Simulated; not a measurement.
All-electron atom: Pt in [Xe] 4f14 5d9 6s1 (the NIST ground configuration).

Method: scalar-relativistic Kohn-Sham, SCAN, spin-unpolarised, spherical densities, finite nucleus; meta-GGA in the generalised Kohn-Sham scheme; Fermi nuclear charge, rms radius 5.427 fm; computed with a radial shooting solver on a logarithmic mesh with Libxc functionals.

Energy parts (eV):
total: -501028.41
kinetic: 558540.54
electron-nucleus: -1244839.06
Hartree: 194945.77
exchange-correlation: -9675.67

Orbitals (lengths in bohr, moments of r in powers of bohr; r(max) is where P^2 peaks):
| orbital | occ. | eigenvalue (eV) | <r^4> | r(max) |
|---|---|---|---|---|
| 1s | 2 | -78493.86 | 4.524e-07 | 0.01062 |
| 2s | 2 | -13817.67 | 0.00006655 | 0.06117 |
| 2p | 6 | -11973.14 | 0.00005369 | 0.05059 |
| 3s | 2 | -3258.235 | 0.002408 | 0.1724 |
| 3p | 6 | -2717.895 | 0.002640 | 0.1715 |
| 3d | 10 | -2130.375 | 0.002039 | 0.1400 |
| 4s | 2 | -706.3153 | 0.05444 | 0.3900 |
| 4p | 6 | -528.3073 | 0.07268 | 0.4099 |
| 4d | 10 | -311.2070 | 0.1022 | 0.4182 |
| 5s | 2 | -103.7412 | 1.524 | 0.8673 |
| 4f | 14 | -70.9896 | 0.2222 | 0.3856 |
| 5p | 6 | -57.3295 | 2.939 | 0.9794 |
| 5d | 9 | -6.2849 | 26.02 | 1.253 |
| 6s | 1 | -5.9402 | 147.0 | 2.340 |

The highest occupied level is 6s at -5.940 eV. The density falls to 0.001 e/bohr^3 at r = 4.32 bohr. For comparison, the ionisation energy in NIST's Atomic Spectra Database is 8.959 eV (measured). In exact Kohn-Sham theory the highest level is minus the ionisation energy, but local and semilocal functionals leave it too shallow, through self-interaction and a potential that decays too fast; potentials with the right tail come closer. The electron density at the nucleus is 2.116e+06 e/bohr^3 (large components only).

Beside tabulated values, note that spin-unpolarised runs miss the spin-polarisation part of the exchange energy of open shells.

The calculation behind this took 0.19 s of wall time on one thread (processor not recorded).
